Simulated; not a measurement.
Reaction (cleavage of the Si–Al bond): `[AlH2][S][AlH][SiH3]` + `O[SiH2][SeH]` → `O[SiH2][Se][SiH3]` + `[AlH2][S][AlH2]`

Calculated with an electronic-structure code (gas phase, PBE0-D4/def2-TZVP geometries, no zero-point term in ΔE). CCSD(T)/CBS adds triple-zeta CCSD(T) − MP2 to the extrapolated MP2 energy (def2 sets, frozen cores). For Se outer-core shells are correlated without core-valence functions, which leaves a few kJ/mol of doubt a bond. Scalar relativity is left out up to krypton. One conformer a species, not always the lowest. Close contacts that the SMILES don't draw, and that count in the energies: H···Al 2.01 Å in `[AlH2][S][AlH][SiH3]`.

| level | ΔE (kJ/mol) |
| --- | --- |
| CCSD(T)/def2-TZVPP | -49.9 |
| MP2/CBS(def2) | -65.4 |

(1) What does CCSD(T)/CBS give? (Estimate.)

Largest T1 diagnostic among the species: 0.013.

## Answers

(1) The calculation gave: -53.6 kJ/mol. The listed levels differ from it by 3.7, -11.8 kJ/mol.

From PBE to PBE0 (25 % exact exchange), in def2-TZVPP and without D4, ΔE moves by −6.1 kJ/mol. In def2-TZVPP, CCSD(T) changes the Hartree–Fock value by +31.4 kJ/mol (the triples alone add +3.9 kJ/mol) and MP2 changes it by +19.5 kJ/mol.

CCSD(T)/CBS has its own doubt, a few kJ/mol and more with outer-core shells, so smaller differences from it don't rank the levels.

Wall-clock times of runs on species here (7 to 10 atoms): PBE0-D4/def2-TZVPP single point (4 runs), 2.4 to 8.5 s each on 2 to 4 threads; PBE0-D4/def2-TZVP vibrational analysis (3 runs), 63 s to 4.4 min each on 2 threads. They ran on various Arm Neoverse and Intel Xeon processors. The hosts were shared, so the times are rough. The program was a development build.
